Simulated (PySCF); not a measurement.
# Indirect couplings

Geometry (Å), atoms numbered from 1 in this order:
```xyz
17

Ge   -0.136    0.007   -0.089
Ge   -0.130   -0.029    2.339
H    -1.566    0.055    2.900
H     0.672    1.156    2.914
H     0.507   -1.333    2.863
Ge    2.156    0.004   -0.886
H     2.967   -1.134   -0.233
H     2.860    1.336   -0.558
H     2.209   -0.195   -2.416
C    -1.056    1.618   -0.734
H    -1.048    1.643   -1.834
H    -0.563    2.526   -0.359
H    -2.102    1.620   -0.391
C    -1.063   -1.587   -0.764
H    -2.102   -1.605   -0.401
H    -0.558   -2.503   -0.426
H    -1.076   -1.579   -1.864
```

Method: PBE/pcJ-1 (pcSseg-1 on Ge) (without the spin–dipole term)//PBE0-D3(BJ)/def2-SVP, PySCF 2.14.0 with density-fitted response routines; isolated molecule, single conformer, non-relativistic. Couplings are averaged over pairs made equivalent by symmetry, fast rotation or ring inversion, so a value needn't be that of the named pair in this geometry, while other rotamers aren't included; one pair stands for each set, and the list holds those of at least 1.5 Hz over up to four bonds.

Isotopes: ¹³C, ¹H.

```csv
pair,bonds,J (Hz)
"C10, H11",1,125.8
"H3, H4",2,?
"H11, H12",2,-11.2
"H3, C10",3,1.9
"C10, H15",3,?
```

Problem. Estimate the withheld couplings, with signs.

Solution. 
- ²J(H3,H4) = 1.8 Hz
- ³J(C10,H15) = 2.5 Hz (mean over equivalent pairs that range from 0.4 to 6.5 Hz in this conformer)

Relativistic effects of the heavier atoms present are left out.

Run time: the PBE/pcJ-1 Ge:pcSseg-1 indirect spin-spin coupling run behind this (17 atoms in its input) took 2.8 min on one thread of Intel Xeon at 2.5 GHz, with a peak memory of 1.6 GiB. The host was shared with other jobs.
